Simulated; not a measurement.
Calculated with an electronic-structure code (gas phase, PBE0-D4/def2-TZVP geometries, no zero-point term in ΔE). CCSD(T)/CBS adds triple-zeta CCSD(T) − MP2 to the extrapolated MP2 energy (def2 sets, frozen cores). This one scheme is used for every species. DFT in def2-TZVPP. B3LYP here is the variant with VWN-RPA as its local correlation; programs differ in this. Each species was taken in one conformer, which may not be the lowest.

`CC[Si](O)(O)OC` + hydrogen peroxide → `CO[Si](O)(O)O` + ethanol  (formal exchange of groups at the Si–C bond)

`CC[Si](O)(O)OC`:

Cartesian coordinates in Å:
```
C -1.592 0.995 1.018
C -1.237 0.538 -0.395
Si 0.586 0.392 -0.694
O 1.380 1.815 -0.510
O 0.749 -0.140 -2.235
O 1.308 -0.609 0.391
C 0.969 -1.965 0.559
H -2.673 1.069 1.158
H -1.165 1.978 1.234
H -1.208 0.303 1.772
H -1.702 -0.429 -0.618
H -1.641 1.235 -1.138
H 1.957 1.871 0.253
H 1.614 -0.048 -2.637
H 1.673 -2.413 1.262
H 1.025 -2.514 -0.387
H -0.043 -2.078 0.967
```

`OO`:

```xyz
4

O    -0.311   -0.182    0.668
O    -0.207    0.213   -0.698
H     0.226    0.494    1.098
H     0.292   -0.526   -1.068
```

`CO[Si](O)(O)O`:

Z-matrix (Å, degrees):
```
C
O 1 1.410
H 1 1.095 2 111.5
H 1 1.095 2 111.5 3 -121.2
H 1 1.091 2 108.1 3 119.4
Si 2 1.626 1 123.6 3 60.3
O 6 1.632 2 113.0 1 -57.9
O 6 1.632 2 102.4 1 179.8
O 6 1.632 2 113.1 1 57.5
H 7 0.958 6 116.3 2 -59.2
H 8 0.958 6 116.2 2 179.7
H 9 0.958 6 116.3 2 60.0
```

`CCO`:

Cartesian coordinates in Å:
```
C -0.796 -0.265 -0.360
C 0.552 0.373 -0.105
O 0.894 0.407 1.265
H -1.049 -0.229 -1.423
H -1.578 0.251 0.200
H -0.797 -1.317 -0.056
H 0.544 1.416 -0.429
H 1.330 -0.140 -0.689
H 0.901 -0.496 1.595
```

```json
{"level": "BLYP-D4", "ΔE (kcal/mol)": "-81.1"}
{"level": "B3LYP-D4", "ΔE (kcal/mol)": "-85.3"}
{"level": "r2SCANh-D4", "ΔE (kcal/mol)": "-87.8"}
{"level": "B2PLYP", "ΔE (kcal/mol)": "-88.9"}
{"level": "revPBE", "ΔE (kcal/mol)": "-80.8"}
{"level": "MP2/def2-SVP", "ΔE (kcal/mol)": "-87.3"}
{"level": "HF/def2-QZVPP", "ΔE (kcal/mol)": "-98.8"}
{"level": "CCSD/CBS(def2)", "ΔE (kcal/mol)": "-90.6"}
```

(1) What does CCSD(T)/CBS give? (Estimate.)

Largest T1 diagnostic among the species: 0.011.

Results:

(1) The calculation gave: -88.8 kcal/mol. The listed levels differ from it by 7.7, 3.5, 1.0, -0.1, 8.0, 1.5, -10.0, -1.8 kcal/mol.

In def2-TZVPP, CCSD(T) changes the Hartree–Fock value by +10.5 kcal/mol (the triples alone add +1.8 kcal/mol) and MP2 changes it by +6.9 kcal/mol. From BLYP to BHLYP (50 % exact exchange), in def2-TZVPP and without D4, ΔE moves by −9.2 kcal/mol.

CCSD(T)/CBS has its own doubt, a few kJ/mol and more with outer-core shells, so smaller differences from it don't rank the levels.

Wall-clock times of runs on species here (4 to 17 atoms): BLYP-D4/def2-TZVPP single point (4 runs), 0.45 to 2.4 s each on 2 to 4 threads, plus one NVIDIA H100 GPU for one of the runs; PBE0-D4/def2-TZVPP single point (4 runs), 0.45 to 3.4 s each on 2 to 4 threads, plus one NVIDIA H100 GPU for one of the runs; r2SCANh-D4/def2-TZVPP single point (4 runs), 1 to 6 s each on 2 to 4 threads, plus one NVIDIA H100 GPU for one of the runs; CCSD(T)/def2-QZVPP single point, 10 s on 2 threads; MP2/def2-QZVPP single point (3 runs), 3.7 to 27 s each on 2 to 4 threads, plus one NVIDIA H100 GPU for one of the runs; PBE0-D4/def2-TZVP vibrational analysis (3 runs), 4 s to 3.2 min each on 2 to 4 threads. The processor was Arm Neoverse V2 (where recorded). Some hosts and some GPUs were shared, and the program was a development build.
